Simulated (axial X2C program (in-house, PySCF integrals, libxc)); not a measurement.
TsO: bond constants with and without spin–orbit coupling

All values were computed with an in-house all-electron X2C program for linear molecules (integrals from PySCF). Spin-free means the one-electron spin-free X2C Hamiltonian; two-component (2c) means X2C with spin–orbit coupling and atomic mean-field two-electron Coulomb and Gaunt terms, so the difference of the two also holds small scalar two-electron terms. Basis: Ts dyall-v2z [12s14p10d6f], O dyall-v2z [5s5p1d] (cores contracted in-house); Gaussian nuclei, density fitting, unrestricted open shells. Masses: Ts 294 u (mass number), O 15.995 u.

State, spin-free: M_S = 1/2, Λ = 1 (beyond evenly filled blocks: π+α, π+β, π-α); electrons by block: σα: 21, σβ: 21, π+α: 13, π+β: 13, π-α: 13, π-β: 12, δ+α: 6, δ+β: 6, δ-α: 6, δ-β: 6, φ+α: 2, φ+β: 2, φ-α: 2, φ-β: 2. Fragments: Ts + O.

State, 2c: Ω = 3/2 (⟨Sz⟩ = 0.58, ⟨Lz⟩ = 0.92 at B3LYP); electrons by block: 1/2: 34, -1/2: 34, 3/2: 19, -3/2: 18, 5/2: 8, -5/2: 8, 7/2: 2, -7/2: 2. Fragments: Ts + O.

```tsv
Hamiltonian	level	Re (Å)	ωe (cm⁻¹)	Be (cm⁻¹)	αe (cm⁻¹)	De (eV)	D0 (eV)	k (mdyn/Å)	μ (D)
spin-free	PBE0	2.119	565.1	0.2476	0.00174	1.71	1.67	2.85	-3.85
spin-free	PBE50	2.129	545.0	0.2451	n/a	1.11	1.08	2.66	-3.52
spin-free	B3LYP	2.137	555.2	0.2434	0.00168	1.82	1.78	2.76	-3.95
2c	B3LYP	2.222	472.9	0.2251	0.00188	1.94	1.91	2	-5.82
```

Dipoles are positive if O is the positive end.

The state is a single determinant with fixed occupations, the lowest that a limited PBE0 search found. De is counted from the lowest determinant-based energies of the atoms at the same level, without counterpoise correction. Density functionals use the spin component along the axis (collinear). In 2c an atomic determinant is not the ground J level, so De misses part of the atomic spin–orbit lowering. This holds for B3LYP. The functionals have no current-density term, which raises determinants with orbital currents, atoms included. The determinant is spin-polarised beyond a pure state at some levels (its spin-free form has ⟨S²⟩ too high), which makes Re and μ there less reliable.

No reliable constants came from HF (2c), HF (spin-free), MP2 (2c), MP2 (spin-free), PBE0 (2c), PBE50 (2c): no minimum in range, unconverged points, a curve that is not smooth, a change of character along it, or the two Hamiltonians disagreeing along it.

Rough cost a point (2c) on 1 thread(s) of a shared host, integrals apart: B3LYP 1 s.

The whole task took 2.3 min on 1 thread of Intel(R) Xeon(R) Processor @ 2.30GHz (shared host).
